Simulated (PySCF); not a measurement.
Predicted microwave data (PySCF 2.14.0, PBE0-D3(BJ)/def2-SVP geometry optimisation, gas phase) for one isomer of C6H12O:

* Rotational constants: A = 5482, B = 1185, C = 1132 MHz
* Dipole components: |μa| = 0.01 D, |μb| = 0.00 D, |μc| = 0.93 D
* Inertial defect: -72.47 u·Å²
* κ: -0.98

Problem. Which structure is it? (One computed conformer of each.)
A. `[CH2:1]=[CH:2][CH2:3][CH2:4][C@@H:5]([CH3:6])[OH:7]` with C1–C2–C3–C4 119°, C2–C3–C4–C5 173°, C3–C4–C5–C6 177°, C4–C5–O7–H -66° (5-hexen-2-ol)
B. `[CH3:1][CH2:2][C@@H:3]([CH3:4])[C:5]([CH3:6])=[O:7]` with C1–C2–C3–C4 174°, C2–C3–C5–C6 144° (3-methyl-2-pentanone)
C. `[CH3:1][O:2]/[CH:3]=[CH:4]/[CH:5]([CH3:6])[CH3:7]` with C1–O2–C3–C4 0°, C3–C4–C5–C6 -118°

Solution. C. It is CO/C=C/C(C)C, a near-prolate asymmetric top, point group Cs. The candidates at the same level (rigid rotor, commonest isotopes):

```tsv
SMILES	A (MHz)	B (MHz)	C (MHz)	μa (D)	μb (D)	μc (D)	Δ (u·Å²)	point group	rotor
C=CCC[C@@H](C)O	6788	1088	1003	0.41	1.10	0.99	-35.12	C1	near-prolate asymmetric top
CO/C=C/C(C)C	5482	1185	1132	0.01	0.00	0.93	-72.47	Cs	near-prolate asymmetric top
CC[C@@H](C)C(C)=O	3077	2094	1641	0.01	1.15	2.31	-97.67	C1	asymmetric top
```

`C=CCC[C@@H](C)O` has A 24 % too high; `CC[C@@H](C)C(C)=O` has B 77 % too high. In the right answer the mirror of this Cs structure is the ac plane, so μb vanishes by symmetry. No structure here is proved a minimum.

Cost: 3 timed runs behind this (PBE0-D3(BJ)/def2-SVP geometry optimisation; inputs of 19 atoms) took 48 to 56 s of wall time each, on one thread of Arm Neoverse V2 (where recorded). Some hosts were shared, so the times are rough.
